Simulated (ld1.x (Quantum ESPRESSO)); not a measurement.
# Building the RRKJ potential for Np (BLYP, scalar-relativistic).

neptunium, norm-conserving RRKJ (Kleinman–Bylander form), made with ld1.x (Quantum ESPRESSO) 7.5 (BLYP, scalar-relativistic). Core [Rn], reference 5f4 6d1 7s2 7p0. Waves: 7p (bound, empty): rc 3.55 bohr; 6d (bound): rc 2.25 bohr; 5f (bound): rc 1.15 bohr; 7s (bound): rc 3.40 bohr. Local part: the s channel. Core correction: Bessel-smoothed model core inside 0.80 bohr. rho0 = 0.02.

(1) Is a potential produced?

Answers

(1) No. ld1.x (Quantum ESPRESSO) 7.5 stopped with "compute_chi: n is too large": the Bessel-function wave could not be built (negative determinant in compute_phi), and the routine for χ then failed on it.

Cost: the run behind this lasted 0.17 s of wall time on one thread (processor not recorded).
